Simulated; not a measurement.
Input file:

```yaml
crystal:
  periodic: [false, false, false]
  atoms:
    - { symbol: B, position_ang: [0.0, 0.0, 0.0] }
    - { symbol: H, position_ang: [0.0, 0.0, 1.54] }
    - { symbol: H, position_ang: [1.0305, 0.0, -0.595] }
    - { symbol: O, position_ang: [-1.2211, 0.0, -0.705] }
    - { symbol: H, position_ang: [-1.7308, -0.8467, -0.4965] }
    - { symbol: Br, position_ang: [-0.2927, 2.2013, 0.7379] }
    - { symbol: H, position_ang: [-0.1143, 0.86, 1.7013] }
basis:
  gaussian: { orbitals: def2-SVP }
hamiltonian:
  xc: lda
relax:
  f_tol: 0.15
  max_steps: 25
  restrain:
    - { distance: [0, 5], at: 2.04, k: 30.0 }
    - { distance: [6, 1], at: 0.66, k: 30.0 }
    - { distance: [0, 1], at: 2.39, k: 30.0 }
    - { distance: [6, 5], at: 2.75, k: 30.0 }
output:
  orbitals: {}
```

Launched with:

```bash
$ dft run input.yaml --threads 1 --pin off --max-ram 2048MiB --backend cpu --events-out ev --progress --plain --runs-dir out
```

Hardware: 1 thread of Arm Neoverse V2, with other jobs on the host.

**Question.** Roughly how long does this run take, and how much memory?

**Answer.** 12 s, with a peak of 0.14 GiB, for 10 ionic steps.
